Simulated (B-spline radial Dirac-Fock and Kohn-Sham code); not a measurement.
**Ho²⁺: photoemission with 2270 eV photons**

System: holmium as Ho²⁺ in the configuration [Xe] 4f11.

Input file task.json (cfg lists n, l and occupation; rrms is the nuclear radius in fm):

```json
{"items": [{
  "Z": 67,
  "q": 2,
  "cfg": [[1, 0, 2], [2, 0, 2], [2, 1, 6], [3, 0, 2], [3, 1, 6], [3, 2, 10], [4, 0, 2], [4, 1, 6], [4, 2, 10], [4, 3, 11], [5, 0, 2], [5, 1, 6]],
  "A": 165,
  "rrms": 5.2022,
  "do": ["binding", "quiet", "photo"],
  "hv": [95.1, 129.0, 150.0, 215.0, 233.0, 247.0, 364.0, 410.0, 419.0, 519.0, 548.0, 1070.0, 1100.0, 1400.0, 1490.0, 2270.0, 2540.0, 7650.0, 13600.0, 15500.0, 19200.0, 35500.0, 54400.0, 56200.0]
}]}
```

Run with: `python xray_run.py task.json out`

Calculated with a radial atomic solver, using independent-particle photoionisation in a Dirac-Hartree-Slater potential with a Latter tail, all multipoles, thresholds from Dirac-Fock ΔSCF. The asymmetry parameter β is from the dipole term alone. Kinetic energies are from the vacuum level. Open shells are spread statistically over j, without multiplet splitting.

```
subshell  electrons  binding (eV)  kinetic (eV)  σ (kb)     β
      3s          2        2151.7         118.3    36.2  1.94
   3p1/2          2        1942.0         328.0    52.1  1.15
   3p3/2          4        1762.3         507.7     119  1.28
   3d3/2          4        1407.4         862.6     180  1.05
   3d5/2          6        1369.1         900.9     256  1.09
      4s          2         455.6        1814.4    11.4  1.96
   4p1/2          2         371.4        1898.6    13.8  1.69
   4p3/2          4         331.5        1938.5    28.3  1.71
   4d3/2          4         192.4        2077.6    25.9  1.37
   4d5/2          6         185.2        2084.8    36.6  1.34
   4f5/2       4.71         21.53        2248.5    4.14  1.01
   4f7/2       6.29         20.42        2249.6    5.22  0.99
      5s          2         73.49        2196.5    1.95  1.96
   5p1/2          2         48.41        2221.6    1.88  1.72
   5p3/2          4         43.36        2226.6    3.62  1.74
```

Branching ratios of the spin-orbit partners (statistical value in brackets): 3p 2.28 (2.00), 3d 1.42 (1.50), 4p 2.05 (2.00), 4d 1.41 (1.50), 4f 1.26 (1.33), 5p 1.93 (2.00).

Run: 5.1 s of CPU time on 1 thread of AMD EPYC 7R43 64-Core Processor (shared host), peak memory 0.43 GiB.
